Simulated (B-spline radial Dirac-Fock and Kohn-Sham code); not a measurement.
## Pa⁵⁺: N6-O45O45 lines in intermediate coupling

System: the Pa⁵⁺ ion in the configuration [Xe] 4f14 5d10 6s2 6p6.

These are calculated numbers from a radial B-spline solver; the model is multi-electron Dirac-Fock with separately optimised hole states, Breit and Lamb-shift corrections added in first order. The two-hole levels come from diagonalising the Coulomb interaction among the jj configurations; intensities are independent-particle Coulomb rates. Kinetic energies are from the vacuum level. Correlation energy is missing from these numbers.

```tsv
kinetic energy (eV)	J	leading jj holes (weight)	leading LS term (weight)
81.64	0	O4O4 (0.95)	¹S0 (0.62)
87.03	2	O4O4 (0.97)	³F2 (0.52)
92.57	4	O4O5 (0.98)	¹G4 (0.90)
93.07	1	O4O5 (1.00)	³P1 (1.00)
94.00	2	O4O5 (0.97)	³P2 (0.51)
95.89	3	O4O5 (1.00)	³F3 (1.00)
97.54	0	O5O5 (0.95)	³P0 (0.62)
101.3	2	O5O5 (0.99)	¹D2 (0.49)
103.2	4	O5O5 (0.98)	³F4 (0.90)
```

The intensity is shared as follows: 92.57 eV 35.2 %, 87.03 eV 22.3 %, 81.64 eV 15.9 %, 95.89 eV 7.4 %, 94.00 eV 7.4 %, 93.07 eV 5.4 %, 101.3 eV 3.7 %, 103.2 eV 2.1 %, 97.54 eV 0.5 %.

The strongest line, by its leading LS label ¹G4, lies at 92.57 eV. The mean weight of the leading component is 0.98 in jj and 0.73 in LS coupling, so jj labels describe these levels better.
